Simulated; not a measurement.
All-electron atom: Bk4+ in [Rn] 5f7.

Method: non-relativistic Kohn-Sham, exchange-only PBE, spin-polarised, spherical densities, point nucleus; open shells are filled with parallel spins first (spin-orbit coupling, left out, can overturn this in heavy ions); relativity is left out, which matters for an element this heavy; computed with a radial shooting solver on a logarithmic mesh with Libxc functionals.

Energy parts (hartree):
part                   energy
total             -29095.3980
kinetic            29095.3980
electron-nucleus  -68889.5626
Hartree            11166.3373
exchange            -467.5707

Orbitals (lengths in bohr, moments of r in powers of bohr; <r^-3> diverges for s and p1/2; r(90%) holds 90 % of the orbital's charge):
[
 {"orbital": "1s up", "occ.": "1", "eigenvalue (hartree)": "-4122.490", "<r>": "0.01558", "<1/r>": "96.44", "<r^-3>": "-", "r(90%)": "0.0277"},
 {"orbital": "1s down", "occ.": "1", "eigenvalue (hartree)": "-4122.490", "<r>": "0.01558", "<1/r>": "96.44", "<r^-3>": "-", "r(90%)": "0.0277"},
 {"orbital": "2s up", "occ.": "1", "eigenvalue (hartree)": "-724.0456", "<r>": "0.06509", "<1/r>": "22.92", "<r^-3>": "-", "r(90%)": "0.0996"},
 {"orbital": "2s down", "occ.": "1", "eigenvalue (hartree)": "-724.0420", "<r>": "0.06509", "<1/r>": "22.92", "<r^-3>": "-", "r(90%)": "0.0996"},
 {"orbital": "2p up", "occ.": "3", "eigenvalue (hartree)": "-701.8561", "<r>": "0.05485", "<1/r>": "22.97", "<r^-3>": "33200", "r(90%)": "0.0884"},
 {"orbital": "2p down", "occ.": "3", "eigenvalue (hartree)": "-701.8541", "<r>": "0.05485", "<1/r>": "22.97", "<r^-3>": "33200", "r(90%)": "0.0884"},
 {"orbital": "3s up", "occ.": "1", "eigenvalue (hartree)": "-186.8167", "<r>": "0.1614", "<1/r>": "9.068", "<r^-3>": "-", "r(90%)": "0.235"},
 {"orbital": "3s down", "occ.": "1", "eigenvalue (hartree)": "-186.7659", "<r>": "0.1614", "<1/r>": "9.069", "<r^-3>": "-", "r(90%)": "0.235"},
 {"orbital": "3p up", "occ.": "3", "eigenvalue (hartree)": "-175.8331", "<r>": "0.1528", "<1/r>": "9.037", "<r^-3>": "7602", "r(90%)": "0.227"},
 {"orbital": "3p down", "occ.": "3", "eigenvalue (hartree)": "-175.7865", "<r>": "0.1528", "<1/r>": "9.037", "<r^-3>": "7604", "r(90%)": "0.227"},
 {"orbital": "3d up", "occ.": "5", "eigenvalue (hartree)": "-155.3085", "<r>": "0.1321", "<1/r>": "8.994", "<r^-3>": "1392", "r(90%)": "0.203"},
 {"orbital": "3d down", "occ.": "5", "eigenvalue (hartree)": "-155.2744", "<r>": "0.1321", "<1/r>": "8.995", "<r^-3>": "1392", "r(90%)": "0.203"},
 {"orbital": "4s up", "occ.": "1", "eigenvalue (hartree)": "-49.55646", "<r>": "0.3411", "<1/r>": "4.151", "<r^-3>": "-", "r(90%)": "0.485"},
 {"orbital": "4s down", "occ.": "1", "eigenvalue (hartree)": "-49.53707", "<r>": "0.3411", "<1/r>": "4.151", "<r^-3>": "-", "r(90%)": "0.484"},
 {"orbital": "4p up", "occ.": "3", "eigenvalue (hartree)": "-44.39064", "<r>": "0.3396", "<1/r>": "4.078", "<r^-3>": "2015", "r(90%)": "0.488"},
 {"orbital": "4p down", "occ.": "3", "eigenvalue (hartree)": "-44.36982", "<r>": "0.3395", "<1/r>": "4.078", "<r^-3>": "2015", "r(90%)": "0.488"},
 {"orbital": "4d up", "occ.": "5", "eigenvalue (hartree)": "-34.73333", "<r>": "0.3338", "<1/r>": "3.936", "<r^-3>": "341.3", "r(90%)": "0.491"},
 {"orbital": "4d down", "occ.": "5", "eigenvalue (hartree)": "-34.70815", "<r>": "0.3337", "<1/r>": "3.936", "<r^-3>": "341.3", "r(90%)": "0.491"},
 {"orbital": "4f up", "occ.": "7", "eigenvalue (hartree)": "-21.27839", "<r>": "0.3166", "<1/r>": "3.719", "<r^-3>": "90.61", "r(90%)": "0.485"},
 {"orbital": "4f down", "occ.": "7", "eigenvalue (hartree)": "-21.23858", "<r>": "0.3165", "<1/r>": "3.720", "<r^-3>": "90.60", "r(90%)": "0.485"},
 {"orbital": "5s up", "occ.": "1", "eigenvalue (hartree)": "-12.11648", "<r>": "0.6934", "<1/r>": "1.961", "<r^-3>": "-", "r(90%)": "0.975"},
 {"orbital": "5s down", "occ.": "1", "eigenvalue (hartree)": "-11.94020", "<r>": "0.6913", "<1/r>": "1.969", "<r^-3>": "-", "r(90%)": "0.972"},
 {"orbital": "5p up", "occ.": "3", "eigenvalue (hartree)": "-10.04498", "<r>": "0.7190", "<1/r>": "1.874", "<r^-3>": "503.8", "r(90%)": "1.02"},
 {"orbital": "5p down", "occ.": "3", "eigenvalue (hartree)": "-9.86166", "<r>": "0.7167", "<1/r>": "1.882", "<r^-3>": "509.1", "r(90%)": "1.02"},
 {"orbital": "5d up", "occ.": "5", "eigenvalue (hartree)": "-6.38106", "<r>": "0.7865", "<1/r>": "1.680", "<r^-3>": "72.58", "r(90%)": "1.14"},
 {"orbital": "5d down", "occ.": "5", "eigenvalue (hartree)": "-6.18531", "<r>": "0.7845", "<1/r>": "1.687", "<r^-3>": "73.41", "r(90%)": "1.14"},
 {"orbital": "5f up", "occ.": "7", "eigenvalue (hartree)": "-2.08170", "<r>": "1.033", "<1/r>": "1.258", "<r^-3>": "11.45", "r(90%)": "1.59"},
 {"orbital": "5f down", "occ.": "0", "eigenvalue (hartree)": "-1.88993", "<r>": "1.053", "<1/r>": "1.243", "<r^-3>": "11.26", "r(90%)": "1.64"},
 {"orbital": "6s up", "occ.": "1", "eigenvalue (hartree)": "-2.85720", "<r>": "1.499", "<1/r>": "0.8630", "<r^-3>": "-", "r(90%)": "2.11"},
 {"orbital": "6s down", "occ.": "1", "eigenvalue (hartree)": "-2.73810", "<r>": "1.528", "<1/r>": "0.8425", "<r^-3>": "-", "r(90%)": "2.16"},
 {"orbital": "6p up", "occ.": "3", "eigenvalue (hartree)": "-2.23642", "<r>": "1.649", "<1/r>": "0.7789", "<r^-3>": "90.04", "r(90%)": "2.35"},
 {"orbital": "6p down", "occ.": "3", "eigenvalue (hartree)": "-2.14152", "<r>": "1.688", "<1/r>": "0.7565", "<r^-3>": "82.94", "r(90%)": "2.41"}
]

The highest occupied level is 5f up at -56.646 eV. The spin density at the nucleus is -0.131 e/bohr^3 (1s 0.006, 2s -0.549, 3s -1.316, 4s 0.017, 5s -5.405, 6s 7.116). The density falls to 0.001 e/bohr^3 at r = 3.35 bohr. The electron density at the nucleus is 6.6e+05 e/bohr^3. Summed over all electrons, <r^2> = 48.48 bohr^2, which gives a Langevin (diamagnetic) susceptibility term of -38.4 x 10^-6 cm^3/mol.

Time and hardware: the calculation behind this took 0.29 s on one thread (processor not recorded).
